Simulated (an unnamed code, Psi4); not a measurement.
Psi4 was given this input:
```
memory 2 GB

molecule mol {
1 1
O    -0.121965   -0.119431    1.327998
C    -0.007982   -0.010990    0.068806
C     0.073735    1.283612   -0.602300
C     0.048491   -1.253400   -0.695854
H    -0.322808    2.104262   -0.004943
H     0.332738   -2.096634   -0.068232
H    -0.402342    1.262464   -1.581957
H     1.130510    1.502235   -0.797786
H     0.692597   -1.168454   -1.569355
H    -0.955880   -1.466878   -1.079958
H    -0.184562    0.703124    1.854335
}

set {
  basis cc-pvdz
  reference rhf
  freeze_core true
  mp2_type conv
  scf_type pk
  puream true
  d_convergence 1e-8
}

energy('mp2')
print_variables()
```

Convert this to an input for the unnamed code.

One answer among several that fit: 
Unnamed-code input:
```yaml
crystal:
  periodic: [false, false, false]
  atoms:
    - {symbol: O, position_ang: [-0.12196456, -0.11943116, 1.32799784]}
    - {symbol: C, position_ang: [-0.00798184, -0.01099008, 0.06880575]}
    - {symbol: C, position_ang: [0.07373480, 1.28361169, -0.60229975]}
    - {symbol: C, position_ang: [0.04849087, -1.25339967, -0.69585394]}
    - {symbol: H, position_ang: [-0.32280816, 2.10426178, -0.00494255]}
    - {symbol: H, position_ang: [0.33273813, -2.09663446, -0.06823236]}
    - {symbol: H, position_ang: [-0.40234208, 1.26246429, -1.58195675]}
    - {symbol: H, position_ang: [1.13051027, 1.50223461, -0.79778580]}
    - {symbol: H, position_ang: [0.69259699, -1.16845430, -1.56935464]}
    - {symbol: H, position_ang: [-0.95587967, -1.46687807, -1.07995797]}
    - {symbol: H, position_ang: [-0.18456204, 0.70312382, 1.85433503]}
basis:
  gaussian:
    orbitals: cc-pVDZ
total_charge: 1
magnetization: {spin_polarized: false}
correlation: {method: mp2, electrons: outside_noble_gas}
accuracy: high
```

Both were run: Psi4 gave -192.895588 Eh and the unnamed code -192.895588 Eh, 0.000 mEh apart.
